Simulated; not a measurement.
Method: PBE0-D3(BJ)/def2-SVP. No frequencies were computed at this level.

Input:
```yaml
crystal:
  periodic: [false, false, false]
  atoms:
    - { symbol: C, position_ang: [2.771375, 1.110672, -0.28619] }
    - { symbol: C, position_ang: [3.157345, -0.053826, 0.296753] }
    - { symbol: S, position_ang: [1.819493, -1.057921, 0.692828] }
    - { symbol: C, position_ang: [0.704131, 0.119226, 0.057294] }
    - { symbol: C, position_ang: [-0.70413, -0.119227, 0.081791] }
    - { symbol: C, position_ang: [-1.374262, -1.213007, 0.56346] }
    - { symbol: C, position_ang: [-2.771373, -1.110672, 0.425275] }
    - { symbol: C, position_ang: [-3.157343, 0.053826, -0.157668] }
    - { symbol: S, position_ang: [-1.819491, 1.057921, -0.553744] }
    - { symbol: C, position_ang: [1.374264, 1.213007, -0.424374] }
    - { symbol: H, position_ang: [3.459695, 1.871901, -0.607254] }
    - { symbol: H, position_ang: [4.149091, -0.391848, 0.52208] }
    - { symbol: H, position_ang: [-0.870362, -2.056937, 1.000228] }
    - { symbol: H, position_ang: [-3.459694, -1.8719, 0.74634] }
    - { symbol: H, position_ang: [-4.14909, 0.391847, -0.382996] }
    - { symbol: H, position_ang: [0.870363, 2.056937, -0.861142] }
basis:
  gaussian: { orbitals: def2-svp }
hamiltonian:
  xc: pbe0
  dispersion: d3bj
relax:
  max_steps: 150
```

Output:

```
Functional definition: PBE0
2023 factors; integrals over basis functions are off by at most 4.5e-4 eV
mean field evaluation 1: about -30018.1981 eV, gradient 7.5e1 eV
mean field evaluation 2: about -30002.5286 eV, gradient 1.1e2 eV
mean field evaluation 4: about -30033.4000 eV, gradient 9.1e0 eV
mean field evaluation 8: about -30033.6843 eV, gradient 2.6e-1 eV
mean field evaluation 16: about -30033.6845 eV, gradient 2.8e-5 eV
mean field -30033.68451400 eV, -1103.7175483271 hartree, gradient 2.6e-5 eV, S^2 0.000000; 0 other end points of the search recorded, 0 dependent functions left out
reference -30033.68454425 eV, -1103.7175494385 hartree; 43, 43 occupied and 135, 135 virtual orbitals, 2023 factors
relax step   1: F+E_penalty+E_count = -30034.20477736 eV  Δ(F+E_penalty+E_count) = +0.000e0 eV  max|allowed force component| = 6.385e-1 eV/Å  Δτ_max = 0.0000 Å  (30 SCF iters, accepted)
these checks for a lower state are left out or cut short: starts, cluster_reference, orbital_swaps, neighbouring_geometries, increment
2023 factors; integrals over basis functions are off by at most 4.6e-4 eV
mean field -30033.74493646 eV, -1103.7197688116 hartree, gradient 1.3e-5 eV, S^2 0.000000; 0 other end points of the search recorded, 0 dependent functions left out
reference -30033.74496701 eV, -1103.7197699339 hartree; 43, 43 occupied and 135, 135 virtual orbitals, 2023 factors
relax step   2: F+E_penalty+E_count = -30034.26316268 eV  Δ(F+E_penalty+E_count) = -5.839e-2 eV  max|allowed force component| = 2.230e-1 eV/Å  Δτ_max = 0.0372 Å  (35 SCF iters, accepted)
these checks for a lower state are left out or cut short: starts, cluster_reference, orbital_swaps, neighbouring_geometries, increment
2023 factors; integrals over basis functions are off by at most 4.6e-4 eV
mean field evaluation 32: about -30033.7493 eV, gradient 1.3e-5 eV
mean field -30033.74930356 eV, -1103.7199292996 hartree, gradient 1.3e-5 eV, S^2 0.000000; 0 other end points of the search recorded, 0 dependent functions left out
reference -30033.74933419 eV, -1103.7199304250 hartree; 43, 43 occupied and 135, 135 virtual orbitals, 2023 factors
relax step   3: F+E_penalty+E_count = -30034.26734625 eV  Δ(F+E_penalty+E_count) = -4.184e-3 eV  max|allowed force component| = 7.597e-2 eV/Å  Δτ_max = 0.0097 Å  (36 SCF iters, accepted)
these checks for a lower state are left out or cut short: starts, cluster_reference, orbital_swaps, neighbouring_geometries, increment
2023 factors; integrals over basis functions are off by at most 4.6e-4 eV
mean field -30033.74957362 eV, -1103.7199392240 hartree, gradient 1.9e-5 eV, S^2 0.000000; 0 other end points of the search recorded, 0 dependent functions left out
reference -30033.74960425 eV, -1103.7199403496 hartree; 43, 43 occupied and 135, 135 virtual orbitals, 2023 factors
relax step   4: F+E_penalty+E_count = -30034.26761992 eV  Δ(F+E_penalty+E_count) = -2.737e-4 eV  max|allowed force component| = 2.136e-2 eV/Å  Δτ_max = 0.0022 Å  (27 SCF iters, accepted)
these checks for a lower state are left out or cut short: starts, cluster_reference, orbital_swaps, neighbouring_geometries, increment
2023 factors; integrals over basis functions are off by at most 4.6e-4 eV
mean field -30033.74956982 eV, -1103.7199390841 hartree, gradient 6.7e-5 eV, S^2 0.000000; 0 other end points of the search recorded, 0 dependent functions left out
reference -30033.74960044 eV, -1103.7199402096 hartree; 43, 43 occupied and 135, 135 virtual orbitals, 2023 factors
relax step   5: F+E_penalty+E_count = -30034.26765899 eV  Δ(F+E_penalty+E_count) = -3.907e-5 eV  max|allowed force component| = 2.464e-3 eV/Å  Δτ_max = 0.0011 Å  (24 SCF iters, accepted)
2023 factors; integrals over basis functions are off by at most 4.6e-4 eV
mean field evaluation 64: about -30033.7496 eV, gradient 6.7e-5 eV
mean field -30033.74956982 eV, -1103.7199390841 hartree, gradient 6.7e-5 eV, S^2 0.000000; 1 other end points of the search recorded, 0 dependent functions left out
reference -30033.74960044 eV, -1103.7199402096 hartree; 43, 43 occupied and 135, 135 virtual orbitals, 2023 factors
Total energy: -30034.26768962 eV, -1103.7389796356 hartree
Atom 0 at     2.798073     1.121023    -0.289450 Å, force     0.001450    -0.002464     0.001274 eV/Å
Atom 1 at     3.181541    -0.055363     0.299034 Å, force     0.001584     0.001024    -0.000390 eV/Å
Atom 2 at     1.830510    -1.041608     0.685710 Å, force    -0.001563     0.000476    -0.000328 eV/Å
Atom 3 at     0.713007     0.125403     0.054899 Å, force     0.001015     0.000934    -0.000383 eV/Å
Atom 4 at    -0.713006    -0.125404     0.084186 Å, force    -0.001015    -0.000934     0.000383 eV/Å
Atom 5 at    -1.389755    -1.225908     0.568657 Å, force    -0.000636    -0.000242     0.000075 eV/Å
Atom 6 at    -2.798071    -1.121023     0.428535 Å, force    -0.001450     0.002464    -0.001274 eV/Å
Atom 7 at    -3.181539     0.055364    -0.159948 Å, force    -0.001584    -0.001024     0.000390 eV/Å
Atom 8 at    -1.830508     1.041608    -0.546626 Å, force     0.001563    -0.000476     0.000328 eV/Å
Atom 9 at     1.389757     1.225908    -0.429571 Å, force     0.000636     0.000242    -0.000075 eV/Å
Atom 10 at     3.502727     1.888218    -0.612333 Å, force    -0.000595    -0.000106     0.000013 eV/Å
Atom 11 at     4.189082    -0.399235     0.528173 Å, force     0.000245     0.000781    -0.000359 eV/Å
Atom 12 at    -0.881694    -2.083794     1.012382 Å, force     0.000767    -0.000131     0.000112 eV/Å
Atom 13 at    -3.502726    -1.888217     0.751418 Å, force     0.000595     0.000106    -0.000013 eV/Å
Atom 14 at    -4.189081     0.399234    -0.389088 Å, force    -0.000245    -0.000781     0.000359 eV/Å
Atom 15 at     0.881695     2.083794    -0.873296 Å, force    -0.000767     0.000131    -0.000112 eV/Å
Dipole moment:    -0.000000     0.000000    -0.000000 e Å
```

Cost: roughly 110 core-seconds.
